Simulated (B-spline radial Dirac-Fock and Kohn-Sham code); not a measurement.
# Magnetic form factor of the 5d shell of Es²⁷⁺

System: Es²⁷⁺, [Xe] 4f14 5d4.

The run's input, task.json:

```json
{"items": [{
  "Z": 99,
  "q": 27,
  "cfg": [[1, 0, 2], [2, 0, 2], [2, 1, 6], [3, 0, 2], [3, 1, 6], [3, 2, 10], [4, 0, 2], [4, 1, 6], [4, 2, 10], [4, 3, 14], [5, 0, 2], [5, 1, 6], [5, 2, 4]],
  "A": 252,
  "rrms": 5.8505,
  "do": ["scatter"],
  "s": [0.0, 0.05, 0.1, 0.15, 0.2, 0.25, 0.3, 0.35, 0.4, 0.45, 0.5, 0.6, 0.7, 0.8, 0.9, 1.0, 1.1, 1.2, 1.4, 1.6, 1.8, 2.0, 2.5, 3.0, 3.5, 4.0, 5.0, 6.0],
  "pz": [0, 0.1, 0.2, 0.3, 0.4, 0.5, 0.6, 0.8, 1.0, 1.2, 1.4, 1.6, 1.8, 2.0, 2.5, 3.0, 4.0, 5.0, 7.0, 10.0, 15.0, 20.0, 30.0, 40.0, 60.0, 100.0],
  "hv_scatter": [1000, 2000, 5000, 17479.3, 50000, 100000, 200000, 500000]
}]}
```

Run with: `python xray_run.py task.json out`

The computed values come from a B-spline atomic structure program: configuration-average Dirac-Fock orbitals. ⟨j_K⟩ is the integral of the 5d radial density with the spherical Bessel function j_K(4πsr), s = sin θ/λ.

| s (Å⁻¹) | ⟨j0⟩ | ⟨j2⟩ | ⟨j4⟩ |
| --- | --- | --- | --- |
| 0 | 1.0000 | 0.0000 | 0.0000 |
| 0.05 | 0.9908 | 0.0037 | 0.0000 |
| 0.1 | 0.9638 | 0.0144 | 0.0001 |
| 0.15 | 0.9200 | 0.0315 | 0.0003 |
| 0.2 | 0.8616 | 0.0539 | 0.0011 |
| 0.25 | 0.7909 | 0.0802 | 0.0025 |
| 0.3 | 0.7111 | 0.1087 | 0.0049 |
| 0.35 | 0.6252 | 0.1377 | 0.0087 |
| 0.4 | 0.5366 | 0.1657 | 0.0138 |
| 0.45 | 0.4483 | 0.1909 | 0.0206 |
| 0.5 | 0.3633 | 0.2122 | 0.0289 |
| 0.6 | 0.2119 | 0.2393 | 0.0495 |
| 0.7 | 0.0956 | 0.2432 | 0.0735 |
| 0.8 | 0.0189 | 0.2253 | 0.0974 |
| 0.9 | -0.0211 | 0.1912 | 0.1175 |
| 1 | -0.0320 | 0.1482 | 0.1308 |
| 1.1 | -0.0233 | 0.1035 | 0.1357 |
| 1.2 | -0.0045 | 0.0630 | 0.1321 |
| 1.4 | 0.0356 | 0.0077 | 0.1046 |
| 1.6 | 0.0557 | -0.0108 | 0.0649 |

Radial moments of the shell: ⟨r²⟩ = 0.4990, ⟨r⁴⟩ = 0.3461, ⟨r⁶⟩ = 0.3057 in powers of bohr.
